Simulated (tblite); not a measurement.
Species: C₆H₁₃FOSi.
Atom-mapped SMILES: `[CH3:1][O:2][CH2:3]/[C:4](=[CH:5]\[CH2:6][F:7])[SiH2:8][CH3:9]` (hydrogens: H10, H11, H12 on C1; H13, H14 on C3; H15 on C5; H16, H17 on C6; H18, H19 on Si8; H20, H21, H22 on C9)

Computed with GFN2-xTB (tblite), gas phase: L-BFGS steps from a force-field or distance-geometry start until the largest atomic force falls under 0.01 eV/Å.

Step 123: E = -815.1972 eV
```
atom  x, y, z in Å  |  force x, y, z in eV/Å
C1     -2.3303   -1.8455   -0.3040    0.034  -0.026   0.001
O2     -1.1462   -1.1468   -0.5730   -0.010   0.022   0.001
C3     -0.9533    0.0133    0.2004   -0.011  -0.028  -0.020
C4      0.3269    0.6335   -0.2733    0.004  -0.032   0.085
C5      0.5964    1.9190   -0.1001   -0.011   0.009   0.004
C6     -0.3303    2.9087    0.5306   -0.038   0.029   0.063
F7      0.3387    4.0635    0.8532   -0.009   0.045  -0.022
Si8     1.5440   -0.6116   -1.0131    0.033  -0.025   0.078
C9      2.2111   -1.6112    0.4655    0.059  -0.040  -0.009
H10    -2.3434   -2.2450    0.7192   -0.010   0.050  -0.006
H11    -2.3590   -2.6722   -1.0126   -0.045   0.006   0.025
H12    -3.2105   -1.2045   -0.4497    0.026  -0.043   0.024
H13    -1.8208    0.6899    0.1020    0.076  -0.052  -0.030
H14    -0.8551   -0.2562    1.2699   -0.053   0.038  -0.053
H15     1.5375    2.3358   -0.4241    0.012  -0.012  -0.039
H16    -0.7657    2.5299    1.4639    0.002   0.024  -0.017
H17    -1.1367    3.1931   -0.1605    0.009   0.026   0.037
H18     0.9195   -1.3949   -2.0740    0.078  -0.047   0.006
H19     2.6828    0.1485   -1.5481   -0.009   0.054  -0.053
H20     1.4267   -2.1529    0.9867    0.006   0.045  -0.022
H21     2.9639   -2.3344    0.1654   -0.050  -0.022  -0.087
H22     2.6933   -0.9405    1.1747   -0.092  -0.020   0.032
```

Step 124: E = -815.2011 eV
```
atom  x, y, z in Å  |  force x, y, z in eV/Å
C1     -2.2992   -1.8648   -0.2882    0.011  -0.061   0.006
O2     -1.1218   -1.1515   -0.5488   -0.058   0.005   0.000
C3     -0.9605    0.0321    0.1962   -0.006  -0.051  -0.029
C4      0.3221    0.6479   -0.2772    0.000  -0.023   0.095
C5      0.5975    1.9322   -0.1051   -0.019   0.008   0.025
C6     -0.3240    2.9223    0.5324   -0.051   0.014   0.083
F7      0.3568    4.0614    0.8833   -0.006   0.068  -0.024
Si8     1.5311   -0.6064   -1.0153    0.067  -0.009   0.071
C9      2.1834   -1.6328    0.4534    0.095  -0.013  -0.018
H10    -2.3372   -2.2258    0.7483    0.015   0.038   0.005
H11    -2.2899   -2.7204   -0.9647   -0.046   0.057   0.045
H12    -3.1915   -1.2519   -0.4790    0.061  -0.031  -0.003
H13    -1.8359    0.6940    0.0621    0.116  -0.065  -0.013
H14    -0.8755   -0.2078    1.2745   -0.070   0.051  -0.074
H15     1.5412    2.3450   -0.4258    0.009  -0.012  -0.047
H16    -0.7722    2.5317    1.4555    0.004   0.026  -0.035
H17    -1.1217    3.2298   -0.1593    0.022   0.021   0.035
H18     0.9065   -1.3657   -2.0928    0.080  -0.058  -0.003
H19     2.6801    0.1537   -1.5388   -0.046   0.018  -0.022
H20     1.3998   -2.1893    0.9590   -0.009   0.033  -0.046
H21     2.9487   -2.3420    0.1485   -0.086  -0.011  -0.082
H22     2.6517   -0.9721    1.1812   -0.082  -0.007   0.028
```

Step 125: E = -815.2063 eV
```
atom  x, y, z in Å  |  force x, y, z in eV/Å
C1     -2.2769   -1.8765   -0.2786    0.022  -0.043   0.046
O2     -1.1058   -1.1524   -0.5345   -0.070  -0.062  -0.033
C3     -0.9677    0.0432    0.1918    0.043  -0.051  -0.021
C4      0.3180    0.6571   -0.2753    0.011   0.001   0.078
C5      0.5962    1.9414   -0.1076   -0.028   0.012   0.046
C6     -0.3204    2.9344    0.5343   -0.060  -0.015   0.056
F7      0.3704    4.0630    0.8941    0.016   0.111   0.004
Si8     1.5257   -0.6008   -1.0105    0.082   0.030   0.041
C9      2.1682   -1.6507    0.4450    0.079   0.018  -0.022
H10    -2.3355   -2.2091    0.7633    0.058  -0.002   0.110
H11    -2.2433   -2.7482   -0.9276   -0.033  -0.023  -0.035
H12    -3.1754   -1.2885   -0.4965   -0.008   0.061  -0.066
H13    -1.8468    0.6913    0.0333    0.090  -0.003  -0.015
H14    -0.8966   -0.1775    1.2740   -0.067   0.046  -0.035
H15     1.5424    2.3512   -0.4272   -0.012  -0.022  -0.039
H16    -0.7740    2.5396    1.4533    0.007   0.027  -0.038
H17    -1.1149    3.2576   -0.1541    0.027  -0.002   0.024
H18     0.9068   -1.3501   -2.0960    0.057  -0.079  -0.034
H19     2.6738    0.1637   -1.5387   -0.071  -0.013   0.023
H20     1.3838   -2.2164    0.9377   -0.033   0.006  -0.066
H21     2.9373   -2.3506    0.1295   -0.079  -0.011  -0.062
H22     2.6243   -1.0022    1.1894   -0.031   0.014   0.037
```

Task: Estimate the geometry and energy of step 126. (The exact step hangs on the optimiser's Hessian estimate; all steps are aligned on step 125, rigid shifts and turns removed.)

Result: E = -815.2046 eV, largest force 0.350 eV/Å
```
atom  x, y, z in Å  |  force x, y, z in eV/Å
C1     -2.2134   -1.9187   -0.2412   -0.138  -0.166   0.037
O2     -1.0560   -1.1699   -0.4860   -0.144   0.155   0.115
C3     -0.9818    0.0759    0.1787   -0.011  -0.194  -0.012
C4      0.3083    0.6854   -0.2819    0.016   0.004   0.056
C5      0.5996    1.9662   -0.1106   -0.051   0.041   0.065
C6     -0.3074    2.9611    0.5420   -0.104   0.093   0.045
F7      0.4126    4.0595    0.9542   -0.101  -0.022  -0.002
Si8     1.5063   -0.5842   -1.0146    0.073   0.023   0.002
C9      2.1103   -1.6865    0.4190    0.002   0.022   0.038
H10    -2.3175   -2.1714    0.8278    0.046   0.029  -0.143
H11    -2.1048   -2.8445   -0.8234   -0.102   0.289   0.170
H12    -3.1291   -1.3808   -0.5542    0.282  -0.127   0.014
H13    -1.8765    0.6892   -0.0507    0.239  -0.091   0.008
H14    -0.9446   -0.0770    1.2801   -0.095   0.023  -0.223
H15     1.5500    2.3723   -0.4264   -0.047  -0.057  -0.032
H16    -0.7949    2.5416    1.4375    0.071   0.129  -0.140
H17    -1.0783    3.3367   -0.1555    0.140  -0.074   0.138
H18     0.8912   -1.2949   -2.1288    0.059  -0.081  -0.036
H19     2.6712    0.1719   -1.5280   -0.101  -0.040   0.072
H20     1.3159   -2.2828    0.8655    0.052   0.085  -0.131
H21     2.8928   -2.3648    0.0898   -0.061  -0.003  -0.024
H22     2.5356   -1.0650    1.2058   -0.028  -0.037  -0.017
```

The energy changes by +0.0017 eV. The first-order estimate −F·Δx gives -0.0105 eV and the mean of the old and new forces, exact on a quadratic surface, +0.0060 eV. The step makes an angle of 86° with the force vector and moves no atom by more than 0.198 Å. The energy falls at the start of this step and ends higher, so the step passed the lowest point of its straight line.

What follows is the cost of the whole relaxation. Time: 3.1 s wall. Hardware: one thread of an Arm Neoverse N1, on a shared host.
